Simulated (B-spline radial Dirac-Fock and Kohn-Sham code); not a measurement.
Magnetic form factor of the 3d shell of Ds⁸³⁺

System: darmstadtium as Ds⁸³⁺, configuration [Ar] 3d9 (predicted ground configuration).

Input of the calculation (task.json; shells as n, l, electrons):

```json
{"items": [{
  "Z": 110,
  "q": 83,
  "cfg": [[1, 0, 2], [2, 0, 2], [2, 1, 6], [3, 0, 2], [3, 1, 6], [3, 2, 9]],
  "A": 282,
  "rrms": 6.0522,
  "do": ["scatter"],
  "s": [0.0, 0.05, 0.1, 0.15, 0.2, 0.25, 0.3, 0.35, 0.4, 0.45, 0.5, 0.6, 0.7, 0.8, 0.9, 1.0, 1.1, 1.2, 1.4, 1.6, 1.8, 2.0, 2.5, 3.0, 3.5, 4.0, 5.0, 6.0],
  "pz": [0, 0.1, 0.2, 0.3, 0.4, 0.5, 0.6, 0.8, 1.0, 1.2, 1.4, 1.6, 1.8, 2.0, 2.5, 3.0, 4.0, 5.0, 7.0, 10.0, 15.0, 20.0, 30.0, 40.0, 60.0, 100.0],
  "hv_scatter": [1000, 2000, 10000, 20000, 30000, 50000, 500000, 1000000]
}]}
```

Launch: `python xray_run.py task.json out`

Model: Dirac-Fock densities. Program: a radial finite-basis atomic code. ⟨j_K⟩ is the integral of the 3d radial density with the spherical Bessel function j_K(4πsr), s = sin θ/λ.

```csv
s (Å⁻¹),⟨j0⟩,⟨j2⟩,⟨j4⟩
0,1.0000,0.0000,0.0000
0.05,0.9998,0.0001,0.0000
0.1,0.9990,0.0004,0.0000
0.15,0.9978,0.0009,0.0000
0.2,0.9961,0.0015,0.0000
0.25,0.9940,0.0024,0.0000
0.3,0.9913,0.0035,0.0000
0.35,0.9882,0.0047,0.0000
0.4,0.9847,0.0061,0.0000
0.45,0.9806,0.0077,0.0000
0.5,0.9761,0.0095,0.0000
0.6,0.9658,0.0136,0.0001
0.7,0.9537,0.0183,0.0001
0.8,0.9400,0.0237,0.0002
0.9,0.9247,0.0296,0.0004
1,0.9079,0.0361,0.0006
1.1,0.8897,0.0430,0.0008
1.2,0.8701,0.0504,0.0011
1.4,0.8275,0.0662,0.0020
1.6,0.7809,0.0830,0.0033
```

Radial moments of the shell: ⟨r²⟩ = 0.01312, ⟨r⁴⟩ = 0.0002905, ⟨r⁶⟩ = 9.738e-06 in powers of bohr.
